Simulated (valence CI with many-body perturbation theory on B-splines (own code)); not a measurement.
Values are calculated unless marked as measured or tabulated.
## Basis-set convergence for Pa XIX

Method: configuration interaction combined with many-body perturbation theory (CI+MBPT): five valence electrons over a frozen Dirac-Fock core [Xe] 4f14, a basis of 7 s, 7 p, 8 d, 6 f, 4 g, 1 h functions for each j, with the one-electron correlation potential Σ1, the two-electron term Σ2, the three-electron term Σ3, Breit, model QED; selected CI, second order for the rest, scaled by the run's own slope (own B-spline code, finite nucleus).

No measured levels were compared; by estimate terms of the open shell hold to 2 to 4 % of their energy, and close levels can change places. Among the levels kept, up to 370 cm⁻¹ of a level comes from second order outside the variational space, and about a tenth of that is noise between levels of different J, which matters for small intervals. Only levels of the ground parity were solved; by the run's estimate the other parity begins above the list, which can be wrong where configurations are misplaced.

The reference run has the lowest level (5d3/2^4 5d5/2) J=5/2 and an ionisation energy of 423.733 eV. Its largest variational space holds 19999 state functions.

Levels are named by their leading jj configuration (3d3/2^4 stands for four electrons in 3d with j = 3/2), which in mixed levels can hold well under half, so a name can repeat and another be missing. Letters in brackets count levels of one name in rising energy.

Changed runs:
A. basis 6 s, 6 p, 5 d, 5 f, 1 g
B. basis 5 s, 5 p, 4 d, 4 f

Excitation energies of the reference run in cm⁻¹, and shifts in cm⁻¹:

| Level | Reference | A | B |
| --- | --- | --- | --- |
| (5d3/2^3 5d5/2^2) J=5/2 [a] | 51313 | -191 | -377 |
| (5d3/2^3 5d5/2^2) J=7/2 [a] | 71766 | -30 | +551 |
| (5d3/2^3 5d5/2^2) J=3/2 [a] | 73866 | -9.0 | +472 |
| (5d3/2^3 5d5/2^2) J=11/2 | 76486 | +53 | +598 |
| (5d3/2^3 5d5/2^2) J=9/2 | 82452 | +14 | +876 |
| (5d3/2^3 5d5/2^2) J=5/2 [b] | 86337 | +4.9 | +985 |
| (5d3/2^3 5d5/2^2) J=1/2 | 90043 | +32 | +912 |
| (5d3/2^3 5d5/2^2) J=7/2 [b] | 95203 | +108 | +1406 |
| (5d3/2^3 5d5/2^2) J=3/2 [b] | 117846 | +190 | +1470 |
| (5d3/2^2 5d5/2^3) J=5/2 [a] | 123290 | -123 | +60 |
| (5d3/2^2 5d5/2^3) J=7/2 [a] | 135357 | -135 | +484 |
| (5d3/2^2 5d5/2^3) J=11/2 | 138709 | -42 | +496 |
| Ionisation energy (eV) | 423.733 | -0.076 | -0.193 |

Timing: 3 timed runs behind this needed 67 s to 3.5 min of wall time each, on one thread of Arm Neoverse V2. The hosts were shared with other jobs, which can slow a run.
